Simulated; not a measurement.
All-electron atom: the californium ion Cf+ in [Rn] 5f10 7s1 (the NIST ground configuration).

Calculated with a radial shooting solver on a logarithmic mesh with Libxc functionals: Dirac Kohn-Sham, RPBE, spin-unpolarised, spherical densities, finite nucleus; open shells fill j = l - 1/2 first; Fermi nuclear charge, rms radius 5.84 fm (estimated from 0.836 A^(1/3) + 0.57 fm).

Energy parts (eV):
total: -900050.70
kinetic: 1142436.69
electron-nucleus: -2359985.31
Hartree: 332192.13
exchange-correlation: -14694.21

Orbitals (lengths in bohr, moments of r in powers of bohr; r(max) is where P^2 peaks; r(90%) holds 90 % of the orbital's charge):
| orbital | occ. | eigenvalue (eV) | <r^4> | <r> | r(max) | r(90%) |
|---|---|---|---|---|---|---|
| 1s1/2 | 2 | -135116.7 | 1.392e-07 | 0.01240 | 0.007213 | 0.0231 |
| 2s1/2 | 2 | -25865.36 | 0.00001824 | 0.05116 | 0.04398 | 0.0814 |
| 2p1/2 | 2 | -25030.47 | 0.00001018 | 0.04100 | 0.03075 | 0.0700 |
| 2p3/2 | 4 | -19764.96 | 0.00002157 | 0.05209 | 0.04050 | 0.0848 |
| 3s1/2 | 2 | -6662.834 | 0.0006473 | 0.1336 | 0.1246 | 0.198 |
| 3p1/2 | 2 | -6273.782 | 0.0005409 | 0.1250 | 0.1148 | 0.190 |
| 3p3/2 | 4 | -5040.535 | 0.0009324 | 0.1448 | 0.1340 | 0.217 |
| 3d3/2 | 4 | -4425.367 | 0.0005801 | 0.1244 | 0.1025 | 0.193 |
| 3d5/2 | 6 | -4184.751 | 0.0006749 | 0.1301 | 0.1075 | 0.201 |
| 4s1/2 | 2 | -1762.140 | 0.01272 | 0.2887 | 0.2764 | 0.414 |
| 4p1/2 | 2 | -1581.734 | 0.01271 | 0.2858 | 0.2716 | 0.414 |
| 4p3/2 | 4 | -1250.096 | 0.02064 | 0.3239 | 0.3081 | 0.467 |
| 4d3/2 | 4 | -964.0228 | 0.02085 | 0.3182 | 0.2949 | 0.471 |
| 4d5/2 | 6 | -904.4874 | 0.02373 | 0.3292 | 0.3050 | 0.486 |
| 4f5/2 | 6 | -527.6284 | 0.02274 | 0.3131 | 0.2557 | 0.482 |
| 4f7/2 | 8 | -511.3132 | 0.02418 | 0.3185 | 0.2600 | 0.489 |
| 5s1/2 | 2 | -405.2937 | 0.2124 | 0.5903 | 0.5650 | 0.832 |
| 5p1/2 | 2 | -331.6789 | 0.2472 | 0.6092 | 0.5773 | 0.866 |
| 5p3/2 | 4 | -247.5604 | 0.4067 | 0.6898 | 0.6505 | 0.980 |
| 5d3/2 | 4 | -139.5493 | 0.6428 | 0.7584 | 0.6917 | 1.10 |
| 5d5/2 | 6 | -127.0522 | 0.7453 | 0.7863 | 0.7148 | 1.14 |
| 6s1/2 | 2 | -62.2100 | 5.299 | 1.308 | 1.191 | 1.86 |
| 6p1/2 | 2 | -40.6119 | 8.720 | 1.461 | 1.294 | 2.11 |
| 6p3/2 | 4 | -27.7379 | 17.81 | 1.735 | 1.509 | 2.53 |
| 5f5/2 | 6 | -11.2124 | 7.196 | 1.176 | 0.8643 | 1.91 |
| 5f7/2 | 4 | -9.6030 | 9.150 | 1.225 | 0.8828 | 2.01 |
| 7s1/2 | 1 | -9.1793 | 333.6 | 3.626 | 3.127 | 5.30 |

The highest occupied level is 7s1/2 at -9.179 eV. Summed over all electrons, <r^2> = 69.67 bohr^2, which gives a Langevin (diamagnetic) susceptibility term of -55.2 x 10^-6 cm^3/mol. For comparison, the ionisation energy in NIST's Atomic Spectra Database is 12.0 eV (semi-empirical). In exact Kohn-Sham theory the highest level is minus the ionisation energy, but local and semilocal functionals leave it too shallow, through self-interaction and a potential that decays too fast; potentials with the right tail come closer.

Beside tabulated values, note that spin-unpolarised runs miss the spin-polarisation part of the exchange energy of open shells.

Cost: the run behind this needed 0.28 s of wall time on one thread (processor not recorded).
